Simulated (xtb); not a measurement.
xtb input:

```bash
xtb mol.xyz --gfn 1 --sp --chrg -1 --uhf 1
```
mol.xyz:
```
2

Rb    -0.00000000    -0.00000000    -0.47935972
F      0.00000000     0.00000000     1.97070106
```

Task: Predict the final energy.

Result: -5.69247 Eh (GFN1-xTB).
